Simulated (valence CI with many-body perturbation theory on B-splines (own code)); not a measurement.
## E1 line list for Rf+

Level of theory: valence CI with perturbative core correlation (CI+MBPT): three valence electrons over a frozen Dirac-Fock core [Rn] 5f14, radial functions for each j: 9 s, 9 p, 10 d, 8 f, 5 g, 3 h, 1 i, with the one-electron correlation potential Σ1, the two-electron term Σ2, the three-electron term Σ3, Breit, model QED; selected CI, second order for the rest, scaled by the run's own slope (own B-spline code, finite nucleus).

With an open or low-lying d shell, typical errors are a few hundred cm⁻¹, and configurations can be misplaced against each other by 1,000 to 3,000.

Lines 1 to 50 of 225 in falling wavelength, among levels below 7.949 eV, chosen from the strongest by gf and those to the six lowest levels. Wavelengths and rates use the calculated energies, so an error of 400 cm⁻¹ moves a line at 18060 Å by 7.2 % and its rate by three times that or more. Electric multipoles are in the length gauge, E1 and E2 with the static RPA response of the core. Weak lines are less certain than strong ones. Lines between different terms over intervals too small for the method are left out, as are lines whose strength nearly cancels. Where a level lies close to another of its J and parity, the split of strength between their lines is uncertain. The highest levels of a list are the least certain.

Names give the largest LS component (configuration and term), which can be under half, so a name can repeat, a term be missing and a line seem to break the LS rules; names also repeat where a configuration has a term twice. Letters in brackets count levels of one name in rising energy.

```
λ vac (Å)                 Upper           Lower   A (s⁻¹)  S (a.u.) with core polarisation  S without
    18060        7s2 7p 2P°_1/2   6d2 7s 4F_3/2  2.83e+04                         1.64e-01   2.22e-01
    16820         6d2 7s 4P_3/2  7s2 7p 2P°_1/2  2.16e+03                         2.03e-02   2.56e-02
    11670         6d2 7s 2D_3/2  7s2 7p 2P°_1/2  5.37e+04                         1.69e-01   2.12e-01
     9171         6d2 7s 2P_1/2  7s2 7p 2P°_1/2  9.20e+04                         7.00e-02   9.56e-02
     7924      6d 7s 7p 4F°_5/2   6d2 7s 4F_7/2  3.10e+03                         4.57e-03   6.14e-03
     7664      6d 7s 7p 4F°_3/2   6d2 7s 4F_5/2  2.37e+03                         2.10e-03   2.80e-03
     7616  6d 7s 7p 2D°_3/2 [a]   6d2 7s 2P_1/2  1.40e+06                         1.22e+00   1.62e+00
     7531        6d2 7p 4G°_7/2      6d3 4F_5/2  7.30e+05                         1.23e+00   1.59e+00
     7191  6d 7s 7p 4P°_5/2 [a]   6d2 7s 4P_3/2  2.34e+06                         2.58e+00   3.42e+00
     6941  6d 7s 7p 2F°_7/2 [b]      6d3 4F_7/2  1.32e+06                         1.74e+00   2.29e+00
     6898  6d 7s 7p 4P°_5/2 [a]   6d2 7s 4P_5/2  2.11e+06                         2.05e+00   2.74e+00
     6765        6d2 7p 4G°_9/2      6d3 4F_9/2  3.20e+06                         4.88e+00   6.38e+00
     6645      6d 7s 7p 4F°_3/2   6d2 7s 4F_3/2  5.48e+06                         3.17e+00   4.22e+00
     6536  6d 7s 7p 2F°_5/2 [a]   6d2 7s 2D_3/2  1.93e+06                         1.60e+00   2.05e+00
     6466  6d 7s 7p 2D°_3/2 [a]   6d2 7s 2D_3/2  2.70e+06                         1.44e+00   1.87e+00
     6276         6d2 7s 2P_3/2  7s2 7p 2P°_1/2  8.12e+03                         3.96e-03   3.89e-03
     6181      6d 7s 7p 4F°_5/2   6d2 7s 4F_5/2  4.44e+06                         3.10e+00   4.10e+00
     6073        6d2 7p 2D°_5/2      6d3 4F_5/2  2.91e+06                         1.93e+00   2.49e+00
     6040        6d2 7p 4G°_9/2      6d3 4F_7/2  1.76e+06                         1.92e+00   2.46e+00
     5920      6d 7s 7p 4D°_7/2   6d2 7s 2G_9/2  1.59e+06                         1.30e+00   1.52e+00
     5642      6d 7s 7p 4F°_7/2   6d2 7s 4F_9/2  2.26e+06                         1.61e+00   2.19e+00
     5639    7s2 7p 2P°_3/2 [a]   6d2 7s 4F_5/2  5.04e+06                         1.78e+00   2.36e+00
     5518  6d 7s 7p 2D°_3/2 [c]      6d3 4F_3/2  4.70e+06                         1.56e+00   1.89e+00
     5503      6d 7s 7p 2D°_5/2      6d3 4F_7/2  3.55e+06                         1.75e+00   2.16e+00
     5501      6d 7s 7p 4F°_5/2   6d2 7s 4F_3/2  1.84e+06                         9.07e-01   1.19e+00
     5270      6d 7s 7p 2P°_3/2   6d2 7s 2S_1/2  7.70e+06                         2.22e+00   2.48e+00
     5225  6d 7s 7p 2P°_1/2 [b]   6d2 7s 2S_1/2  5.61e+06                         7.90e-01   8.25e-01
     5186        7s2 7p 2P°_1/2   6d 7s2 2D_3/2  1.25e+07                         1.72e+00   2.34e+00
     5067    7s2 7p 2P°_3/2 [a]   6d2 7s 4F_3/2  1.65e+06                         4.23e-01   5.57e-01
     5043  6d 7s 7p 4P°_5/2 [a]   6d2 7s 4F_7/2  5.99e+06                         2.28e+00   3.01e+00
     5015            6d3 4F_3/2  7s2 7p 2P°_1/2  2.12e+03                         5.27e-04   6.14e-04
     4935  6d 7s 7p 4P°_5/2 [b]   6d2 7s 2F_7/2  3.59e+06                         1.28e+00   1.54e+00
     4902  6d 7s 7p 2D°_3/2 [b]   6d2 7s 2P_1/2  4.66e+06                         1.08e+00   1.34e+00
     4822      6d 7s 7p 4F°_9/2   6d2 7s 2G_9/2  2.00e+06                         1.11e+00   1.29e+00
     4782        6d2 7p 4F°_3/2      6d3 4F_3/2  1.57e+07                         3.40e+00   4.05e+00
     4745      6d 7s 7p 2D°_5/2      6d3 4F_5/2  5.75e+06                         1.82e+00   2.13e+00
     4712        6d2 7p 4G°_5/2   6d2 7s 2G_7/2  1.52e+07                         4.70e+00   5.84e+00
     4691      6d 7s 7p 4F°_7/2   6d2 7s 4F_7/2  1.59e+07                         6.46e+00   8.32e+00
     4635        6d2 7p 4D°_3/2      6d3 4F_5/2  1.26e+07                         2.47e+00   3.21e+00
     4588  6d 7s 7p 4P°_5/2 [b]   6d2 7s 2D_5/2  1.01e+07                         2.89e+00   3.33e+00
     4519  6d 7s 7p 2D°_3/2 [c]   6d2 7s 2P_3/2  9.97e+06                         1.82e+00   2.14e+00
     4511      6d 7s 7p 4D°_5/2   6d2 7s 4P_5/2  4.95e+06                         1.34e+00   1.58e+00
     4509      6d 7s 7p 4F°_3/2   6d 7s2 2D_5/2  7.81e+03                         1.41e-03   2.15e-03
     4489    6d2 7p 4D°_1/2 [a]      6d3 4F_3/2  2.62e+07                         2.34e+00   2.94e+00
     4471        6d2 7p 4G°_7/2   6d2 7s 2D_5/2  2.39e+06                         8.42e-01   1.03e+00
     4468  6d 7s 7p 2F°_5/2 [b]   6d2 7s 2D_5/2  3.38e+06                         8.94e-01   1.07e+00
     4398  6d 7s 7p 2D°_3/2 [b]   6d2 7s 2D_3/2  5.47e+06                         9.19e-01   1.03e+00
     4336      6d 7s 7p 4D°_1/2   6d2 7s 4F_3/2  5.62e+07                         4.53e+00   5.78e+00
     4298      6d 7s 7p 4P°_3/2   6d2 7s 4P_3/2  4.89e+06                         7.65e-01   8.44e-01
     4276  6d 7s 7p 4P°_5/2 [a]   6d2 7s 4F_5/2  9.23e+06                         2.14e+00   2.78e+00
```

The run behind this took 3.7 min of wall time on one thread of Intel Xeon at 2.3 GHz. The host was shared with other jobs, which can slow a run.
